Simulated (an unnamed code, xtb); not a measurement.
One start relaxed at several levels (xtb for GFN2-xTB, else the unnamed code in def2-TZVP; the unnamed code runs restricted): [TiF(OH)2]+, start shape: T-shaped, trans F/O.

```xyz
6

Ti     0.1546    -0.5193     0.9022
F      0.8530     0.9610     2.4603
O     -0.5727    -2.0609    -0.7205
H     -0.7458    -1.6827    -1.5969
O      0.0304     1.2122    -0.6871
H      0.2804     2.0896    -0.3578
```
Charge +1, spin multiplicity 1.

The start has about Cs symmetry, which a relaxation tends to keep; saddle points are then followed down their imaginary modes, and whether a run stops on one can hang on numerical noise. Bonds are judged by distance (1.2 times the sum of covalent radii, 1.32 for bridging hydrogen, 1.5 where pieces are held stiffly; atoms across a flat four-ring of two O, N, S or halogen bridges, and doubly bridged s-block atoms, are not joined).

```csv
level,first stationary point,lowering from it (kcal/mol),final structure,point group,F–Ti bonds (Å),O–Ti bonds (Å),O–H bonds (Å),lowest mode (cm⁻¹),"rough cost (core-s, shared machine)"
GFN2-xTB,probably a shallow saddle point (36i cm⁻¹; another run reaches a lower structure with the same bonds),0.0,"same bonds, slightly pyramidal, close to trigonal planar",Cs,1.693,1.655,0.967,51,-
PBE,"first-order saddle, 101i cm⁻¹",1.5,"same bonds, pyramidal, angles summing to 337°",C1,1.733,1.727 to 1.735,0.977,100,400
PBE0,"first-order saddle, 96i cm⁻¹",1.1,(withheld),Cs,(withheld),(withheld),(withheld),77,500
```

Estimate the withheld PBE0 entries.


- PBE0, final structure: same bonds, pyramidal, angles summing to 342°
- PBE0, F–Ti bonds (Å): 1.715
- PBE0, O–Ti bonds (Å): 1.709
- PBE0, O–H bonds (Å): 0.966
